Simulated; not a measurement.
Reactions of `CC1(C)C=N1`.

Computed with an electronic-structure code on PBE0-D4/def2-TZVP structures; ΔE is electronic, products minus reactants. CBS: MP2 limit from def2 TZ/QZ plus the TZ coupled-cluster correction, frozen cores. This one scheme is used for every species. Functionals use def2-TZVPP. def2 core potentials past Kr. For Br, Hf, Se outer-core shells are correlated without core-valence functions, which leaves a few kJ/mol of doubt a bond. Scalar relativity is left out up to krypton. Each species was taken in one conformer, which may not be the lowest.

| reaction | r2SCAN-D4 (kJ/mol) | ωB97X-V (kJ/mol) | ωB97M-V (kJ/mol) | PBE0-D4 (kJ/mol) | CCSD(T)/CBS(def2) (kJ/mol) |
| --- | --- | --- | --- | --- | --- |
| `CC1(C)C=N1` + `CO[SiH](O)Br` → `CO[Si](C)(O)Br` + `CC1C=N1` | -45 | -42 | -45 | -44 | -41 |
| `CC1(C)C=N1` + `[Cl][Hf]([Cl])([Cl])[SeH]` → `C[Se][Hf]([Cl])([Cl])[Cl]` + `CC1C=N1` | 21 | 23 | 22 | 21 | 20 |
| `CC1(C)C=N1` + `NCBO` → `CB(O)CN` + `CC1C=N1` | -20 | -17 | -18 | -18 | -16 |
| `CC1(C)C=N1` + H₂O → `CC1(O)C=N1` + CH₄ | 4 | 6 | 9 | 10 | 19 |
| `CC1(C)C=N1` + `N=CS` → `C/N=C/S` + `CC1C=N1` | 36 | 35 | 37 | 34 | 37 |

Largest T1 diagnostic: 0.014, for `N=CS`.

Wall-clock times of runs on species here: PBE0-D4/def2-TZVP vibrational analysis (6 runs), 0.8 s to 3.1 min each. They ran on 2 to 4 threads of Arm Neoverse V1 or Arm Neoverse V2 (where recorded). Some shared hosts; development build.
